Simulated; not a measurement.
Species: S+. Configuration: [Ne] 3s2 3p3 (the NIST ground configuration). Method: non-relativistic Kohn-Sham, TPSS, spin-unpolarised, spherical densities, point nucleus; meta-GGA in the generalised Kohn-Sham scheme; computed with a radial shooting solver on a logarithmic mesh with Libxc functionals.

Normalised radial functions P(r) = r R(r), r in bohr:

```
   r/bohr * 1s, o 2s, + 2p (the largest magnitude, 2.89, reaches the edge; | marks zero, & curves that meet)
 0.004483                             +o   *
 0.005095                             +o   *
 0.005745                             + o   *
 0.006477                             + o    *
 0.007303                             + o     *
 0.008234                             + o     *
 0.009284                             +  o     *
  0.01047                             +  o      *
   0.0119                             +  o       *
  0.01341                             +  o         *
  0.01512                             +   o         *
  0.01705                             +   o          *
  0.01923                             +   o           *
  0.02168                             +    o            *
  0.02444                             |+   o             *
  0.02778                             |+    o              *
  0.03132                             |+    o               *
  0.03531                             |+    o                *
  0.03982                             |+    o                  *
  0.04489                             | +    o                  *
  0.05062                             | +    o                  *
  0.05707                             |  +  o                    *
  0.06486                             |  +  o                    *
  0.07313                             |   + o                    *
  0.08245                             |   +o                    *
  0.09297                             |   o+                   *
   0.1048                             |  o  +                *
   0.1182                             | o    +             *
   0.1333                             o       +          *
   0.1514                           o |        +      *
   0.1708                         o   |         +   *
   0.1925                       o     |          &
   0.2171                     o       |        *  +
   0.2448                   o         |     *      +
    0.276                 o           |    *       +
   0.3111                o            |  *          +
   0.3536               o             | *          +
   0.3987               o             |*           +
   0.4496               o             |*          +
   0.5069                o            *          +
   0.5715                  o          *         +
   0.6444                   o         *        +
   0.7265                     o       *      +
   0.8257                       o     *    +
    0.931                         o   *   +
     1.05                          o  *  +
    1.184                           o * +
    1.334                            o*+
    1.505                            o*+
    1.696                             &
    1.928                             &
    2.174                             &
    2.451                             &
    2.763                             &
    3.116                             &
    3.513                             &
    3.961                             &
    4.502                             &
    5.076                             &
    5.723                             &
    6.453                             &
```

1s: eigenvalue -2417.9 eV, 0 radial nodes, <r> = 0.0972 bohr, 90 % of the charge inside 0.173 bohr. 2s: eigenvalue -223.94 eV, 1 radial node at r = 0.133 bohr, <r> = 0.480 bohr, 90 % of the charge inside 0.751 bohr. 2p: eigenvalue -168.90 eV, 0 radial nodes, <r> = 0.443 bohr, 90 % of the charge inside 0.737 bohr.

Run time: the calculation behind this needed 0.11 s on one thread of Arm Neoverse N1. The host was shared, so the time is rough.
